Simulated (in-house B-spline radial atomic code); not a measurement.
The outermost shell (largest non-relativistic mean radius) with and without relativity; Dirac values are averaged over j. Computed with a B-spline radial code for spherical atoms: non-relativistic Hartree-Fock and Dirac-Hartree-Fock, averages of the configuration (point nuclei without relativity, finite nuclei with it).

For ions that NIST doesn't list, the configuration is carried over from the isoelectronic series.

```tsv
ion	configuration	outermost shell	radius non-relativistic (bohr)	radius Dirac (bohr)	radius change (%)	level non-relativistic (eV)	level Dirac (eV)	spin-orbit splitting (eV)
P3+	[Ne] 3s2	3s	1.6962	1.6919	-0.24786	-49.883	-50.003	-
Sn3+	[Kr] 4d10 5s1	?	?	?	?	?	?	?
Ce3+	[Xe] 4f1	5p	1.7511	1.725	-1.4863	-51.188	-51.775	3.0737
Eu3+	[Xe] 4f6	?	?	?	?	?	?	?
Np3+	[Rn] 5f4	6p	1.8392	1.7413	-5.3266	-49.872	-53.16	10.803
Fm3+	[Rn] 5f11	6p	1.6634	1.5381	-7.5358	-55.287	-61.36	17.335
Fl3+	[Rn] 5f14 6d10 7s1	7s	2.6534	2.0443	-22.954	-32.616	-45.114	-
```

Question: Fill in the row of Sn3+.

Answer: outermost shell: 5s; radius non-relativistic (bohr): 2.2551; radius Dirac (bohr): 2.177; radius change (%): -3.4654; level non-relativistic (eV): -37.954; level Dirac (eV): -39.426.

Question: Fill in the row of Eu3+.

Answer: outermost shell: 5p; radius non-relativistic (bohr): 1.6038; radius Dirac (bohr): 1.5664; radius change (%): -2.3316; level non-relativistic (eV): -55.987; level Dirac (eV): -57.262; spin-orbit splitting (eV): 4.4557.

Run times: 14 timed runs behind this needed 0.03 to 2.2 s of wall time each (median 0.49 s), on one thread (processor not recorded).
